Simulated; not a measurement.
The numbers below are computed, except where a source is named.
All-electron atom: Hs I in [Rn] 5f14 6d6 7s2.

Level of theory: scalar-relativistic Kohn-Sham, PBE, spin-polarised, spherical densities, point nucleus; open shells are filled with parallel spins first (spin-orbit coupling, left out, can overturn this in heavy ions) (a radial shooting solver on a logarithmic mesh with Libxc functionals).

Energy parts (eV):
| part | energy |
|---|---|
| total | -1159886.52 |
| kinetic | 1509521.34 |
| electron-nucleus | -3069559.12 |
| Hartree | 417507.57 |
| exchange-correlation | -17356.30 |

Orbitals (lengths in bohr, moments of r in powers of bohr; r(90%) holds 90 % of the orbital's charge):
orbital  occ.  eigenvalue (eV)  r(90%)
1s up       1        -175161.5  0.0198
1s down     1        -175161.5  0.0198
2s up       1        -35029.73  0.0693
2s down     1        -35029.63  0.0693
2p up       3        -26822.24  0.0717
2p down     3        -26822.15  0.0717
3s up       1        -9281.609   0.169
3s down     1        -9281.575   0.169
3p up       3        -7083.665   0.185
3p down     3        -7083.631   0.185
3d up       5        -5677.458   0.175
3d down     5        -5677.391   0.175
4s up       1        -2590.113   0.349
4s down     1        -2590.033   0.349
4p up       3        -1879.555   0.392
4p down     3        -1879.486   0.392
4d up       5        -1343.864   0.413
4d down     5        -1343.780   0.413
4f up       7        -831.2358   0.408
4f down     7        -831.1554   0.408
5s up       1        -642.0823   0.683
5s down     1        -641.8872   0.684
5p up       3        -409.1169   0.793
5p down     3        -408.9507   0.793
5d up       5        -217.9685   0.920
5d down     5        -217.8090   0.919
5f up       7         -42.8400    1.23
5f down     7         -42.4393    1.22
6s up       1        -105.7523    1.45
6s down     1        -104.9136    1.44
6p up       3         -47.6725    1.86
6p down     3         -46.0012    1.85
6d up       5          -5.9433    3.20
6d down     1          -3.8255    3.43
7s up       1          -8.4312    4.00
7s down     1          -6.7391    4.24

The highest occupied level is 6d down at -3.825 eV. The density falls to 0.001 e/bohr^3 at r = 4.61 bohr. Spin moment in Bohr magnetons: 4. For comparison, the ionisation energy in NIST's Atomic Spectra Database is 7.6 eV (semi-empirical). In exact Kohn-Sham theory the highest level is minus the ionisation energy, but local and semilocal functionals leave it too shallow, through self-interaction and a potential that decays too fast; potentials with the right tail come closer. Summed over all electrons, <r^2> = 82.96 bohr^2, which gives a Langevin (diamagnetic) susceptibility term of -65.7 x 10^-6 cm^3/mol.

The calculation behind this took 0.41 s of wall time on one thread (processor not recorded).
